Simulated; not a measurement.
Initial-state core-level shifts of the protactinium ion Pa+ when its valence configuration changes from [Rn] 5f2 7s2. All-electron calculation, non-relativistic Kohn-Sham, PBEsol, spin-polarised, spherical densities, point nucleus; open shells are filled with parallel spins first (spin-orbit coupling, left out, can overturn this in heavy ions); relativity is left out, which matters for an element this heavy. Program: a radial shooting solver on a logarithmic mesh with Libxc functionals. Shifts are changes of the shell-averaged eigenvalues in eV (positive: less bound); the change of the density at the nucleus, which sets a Mossbauer isomer shift, is in e/bohr^3, on a base of 5.434e+05.

valence               2s       3p       5p       6s  density at nucleus
5f2 6d1 7s1       +2.451   +2.419   +2.399   +2.288              -13.47
5f1 6d1 7s2       -5.792   -6.136   -5.516   -2.622              +11.42
6d2 7s2          -11.869  -12.600  -11.185   -5.169              +23.23
5f1 7s2 7p1       -9.210   -9.522   -8.829   -5.645              +16.84
5f2.5 7s1.5       +3.954   +4.090   +3.838   +2.450              -12.43
5f3 7s1           +7.711   +7.970   +7.523   +4.899              -23.15
7s2 7p2          -18.953  -19.618  -17.978  -11.201              +35.33
5f1 6d2 7s1       -3.172   -3.543   -2.969   -0.255               -3.08
5f1.5 6d0.5 7s2   -2.859   -3.025   -2.736   -1.321               +5.66

Run times: 10 timed runs behind this took 0.33 to 0.38 s of wall time each (median 0.35 s), on one thread (processor not recorded).
